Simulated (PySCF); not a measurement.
# TDDFT excited states: C8H24N2Zn

Species: ZnMe2(NMe3)2, C₈H₂₄N₂Zn (singlet state).
Structure used (PBE0-D3(BJ)/def2-SVP), in Å, numbered top down from 1:
```
atom  x, y, z in Å
Zn1    0.8735    0.0007    0.6501
C2     0.2264   -0.0316    2.5501
H3     0.4017   -1.0129    3.0289
H4    -0.8509    0.1818    2.6811
H5     0.7658    0.6993    3.1790
C6     2.5145    0.0373   -0.5063
H7     3.0339    1.0121   -0.4543
H8     2.3297   -0.1522   -1.5802
H9     3.2621   -0.7095   -0.1842
N10   -0.2944    1.8284   -0.2039
C11   -1.7243    1.7092    0.0052
C12    0.2666    2.8744    0.6370
C13    0.0251    2.0628   -1.6006
H14   -2.2609    2.6532   -0.2229
H15   -1.9238    1.4333    1.0502
H16   -2.1347    0.9224   -0.6446
H17    0.0419    2.6624    1.6913
H18    1.3598    2.8966    0.5182
H19   -0.1389    3.8735    0.3766
H20    1.1150    2.0932   -1.7303
H21   -0.3639    1.2422   -2.2195
H22   -0.4081    3.0151   -1.9699
N23   -0.2772   -1.8318   -0.2223
C24   -1.5230   -2.0700    0.4838
C25   -0.4863   -1.7214   -1.6522
C26    0.6937   -2.8710    0.0825
H27   -1.9912   -3.0300    0.1832
H28   -2.2354   -1.2590    0.2779
H29   -1.3369   -2.0883    1.5657
H30   -1.2267   -0.9362   -1.8643
H31    0.4575   -1.4489   -2.1455
H32   -0.8590   -2.6681   -2.0955
H33    1.6369   -2.6620   -0.4405
H34    0.8971   -2.8801    1.1634
H35    0.3301   -3.8749   -0.2183
```

Method: PySCF 2.14.0, density-fitted response routines, TDDFT CAM-B3LYP/def2-SVPD, vertical, gas phase, core orbitals frozen in the response.

Problem. What does the calculation give for the low-lying excited states?

Solution. 

```
state  E (eV)  ν̃ (cm⁻¹)       f  |μ| (D)     main configurations (H = HOMO, L = LUMO)
   S1    5.85      47180   0.102     2.15                       H→L (67%), H→L+3 (18%)
   S2    6.11      49300  0.0010     0.21                     H-1→L (64%), H→L+2 (15%)
   S3    6.60      53200   0.025     1.01                       H→L+3 (60%), H→L (22%)
   S4    6.64      53560   0.020     0.88        H→L+2 (32%), H-1→L (27%), H→L+4 (14%)
   S5    6.73      54260  0.0005     0.14                     H→L+1 (71%), H→L+5 (12%)
   S6    6.75      54410   0.079     1.76                   H-2→L (51%), H-1→L+1 (40%)
   S7    6.91      55720  0.0007     0.16                   H-1→L+3 (57%), H→L+2 (29%)
   S8    7.01      56530   0.020     0.86                   H-1→L+2 (62%), H→L+6 (12%)
   S9    7.21      58170  0.0006     0.15                   H-2→L (28%), H-1→L+1 (27%)
  S10    7.27      58620  0.0024     0.29        H→L+9 (28%), H→L+5 (13%), H→L+6 (10%)
  S11    7.27      58680  0.0030     0.33        H→L+4 (23%), H→L+5 (18%), H→L+9 (13%)
  S12    7.33      59140   0.029     1.02       H→L+5 (31%), H→L+4 (28%), H-1→L+3 (8%)
  S13    7.42      59880   0.051     1.35      H→L+6 (39%), H-1→L+2 (25%), H→L+9 (16%)
  S14    7.53      60720  0.0064     0.47  H-1→L+6 (32%), H-2→L+1 (27%), H-1→L+7 (12%)
  S15    7.57      61030   0.019     0.81    H-1→L+5 (35%), H-1→L+4 (21%), H→L+7 (17%)
```

Triplets, Tamm–Dancoff:

```csv
state,E (eV),λ (nm),"main configurations (H = HOMO, L = LUMO)"
T1,5.63,220.2,"H→L (54%), H→L+3 (25%)"
T2,5.94,208.6,"H-1→L (53%), H→L+2 (16%), H-1→L+3 (9%)"
T3,6.51,190.4,"H-1→L (32%), H→L+2 (23%), H→L+4 (12%)"
T4,6.53,189.9,"H→L+3 (47%), H→L (30%)"
```

The lowest singlet comes at 212 nm (564 kJ/mol) in the ultraviolet; it is of moderate strength; its leading configuration is HOMO→LUMO (67%). The lowest level is also the most intense of those listed (f = 0.102). S10/S11 lie within about 0.01 eV of each other. For S1 the Löwdin share of zinc is 17% in HOMO and at most 6% in LUMO. Orbital energies (eV): HOMO-3 -10.01, HOMO-2 -8.48, HOMO-1 -7.58, HOMO -7.19, LUMO 1.01, LUMO+1 1.65, LUMO+2 1.74. The oscillator strengths of these states sum to 0.360; summed over the whole spectrum of an exact calculation they would give the number of electrons, 116 (Thomas–Reiche–Kuhn). Weighted by f, the mean energy of these states is 6.70 eV. The window holds the lowest 15 singlets.

On 2 threads, Intel Xeon Platinum 8259CL at 2.50 GHz (x86_64), on a shared host, this took 6.1 min wall, 13 min CPU (with the writing of density and orbital grids) and 4.3 GiB of memory at its peak.
